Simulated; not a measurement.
Reactions of `CC#CCCCCC`.

Program: an electronic-structure code. Geometries: PBE0-D4/def2-TZVP. ΔE: electronic, gas phase. CBS: MP2 limit from def2 TZ/QZ plus the TZ coupled-cluster correction, frozen cores. This one scheme is used for every species, atoms too. For atomizations the MP2-based limit and the directly extrapolated one differ by several kJ/mol either way, and by 10 to 25 for some Ge, Se and Sn compounds, so smaller differences from it don't rank the levels. DFT in def2-TZVPP. B3LYP here is the variant with VWN-RPA as its local correlation; programs differ in this. Open shells (•) are unrestricted, without spin–orbit coupling. Spin–orbit coupling would lower the free atoms: a little for C. For Ge outer-core shells are correlated without core-valence functions, so the limit isn't a true one: a few kJ/mol of doubt a bond, and 10 to 20 or more in all where bonds break to atoms. Scalar relativity is left out up to krypton. Each species was taken in one conformer, which may not be the lowest.

| reaction | CCSD/CBS(def2) (kJ/mol) | PBE0-D4 (kJ/mol) | B3LYP-D4 (kJ/mol) | ωB97X-V (kJ/mol) | CCSD(T)/CBS(def2) (kJ/mol) |
| --- | --- | --- | --- | --- | --- |
| `CC#CCCCCC` + CH₄ → `CC#CCCCC` + `CC` | 7 | 7 | 7 | 7 | 9 |
| `CC#CCCCCC` + CH₃SH → `CCCCCSC` + `C#CC` | 21 | 24 | 22 | 22 | 19 |
| `CC#CCCCCC` + CH₄ → `CC#CCCC` + `CCC` | 7 | 7 | 7 | 7 | 9 |
| `CC#CCCCCC` + `[SH][GeH3]` → `CC#C[S][GeH3]` + `CCCCC` | 20 | 12 | 11 | 18 | 17 |
| `CC#CCCCCC` → `C#CCCCCC` + `[CH2]` (triplet) | 443 | 459 | 451 | 467 | 454 |
| `CC#CCCCCC` → 8 C• + 14 H• | 8998 | 9210 | 9135 | 9127 | 9116 |
| `CC#CCCCCC` + `N[Si](F)(F)F` → `CN[Si](F)(F)F` + `CC#CCCCC` | 39 | 37 | 34 | 36 | 40 |
| `CC#CCCCCC` + `OBS` → `CCOBS` + `CC#CCCC` | 36 | 34 | 28 | 31 | 37 |
| `CC#CCCCCC` + `CPC` → `CCP(C)C` + `CC#CCCC` | -21 | -23 | -23 | -20 | -23 |
| `CC#CCCCCC` + `O=CO` → `CCCC(=O)O` + `CC#CCC` | -29 | -29 | -29 | -30 | -27 |

Largest T1 diagnostic: 0.016, for `O=CO`.

Wall times of runs on species here (3 to 22 atoms): PBE0-D4/def2-TZVPP single point (23 runs), 0.25 to 11 s each on 2 to 4 threads, plus one NVIDIA H100 GPU for 7 of the runs; PBE0-D4/def2-TZVP vibrational analysis (15 runs), 1.7 s to 4.2 min each on 2 to 4 threads, plus one NVIDIA H100 GPU for one of the runs. They ran on various AMD EPYC, Arm Neoverse and Intel Xeon processors (where recorded). Some hosts and some GPUs were shared, so the times are rough. The program was a development build.
